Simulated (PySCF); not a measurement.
Computed with PBE-D3(BJ)/def2-TZVP // PBE0-D3(BJ)/def2-SVP in PySCF. All species are isolated molecules in the gas phase. One relaxed conformer stands for a flexible species; it need not be the lowest. Excitations are Tamm–Dancoff values on a coarser integration grid. The basis has no diffuse functions, so Rydberg states are missing or too high.

Reference species (SMILES): `C(#C)c1ccc2c(scc2)c1B` (neutral, multiplicity 1).

- S1 excitation (TDA) = 2.92 eV
- S1 oscillator strength = 0.038
- S1–T1 gap (TDA) = 0.69 eV
- T1 excitation (TDA) = 2.23 eV

Changed species: `Bc1cc(C#C)c2sccc2c1`.

**Question.** What does the change do to the S1 excitation (TDA), S1 oscillator strength, S1–T1 gap (TDA) and T1 excitation (TDA)?

**Answer.** the S1 excitation (TDA) rises by 0.27 eV, to 3.19 eV; the S1 oscillator strength hardly moves; the S1–T1 gap (TDA) falls by 0.10 eV, to 0.59 eV; the T1 excitation (TDA) rises by 0.37 eV, to 2.60 eV.
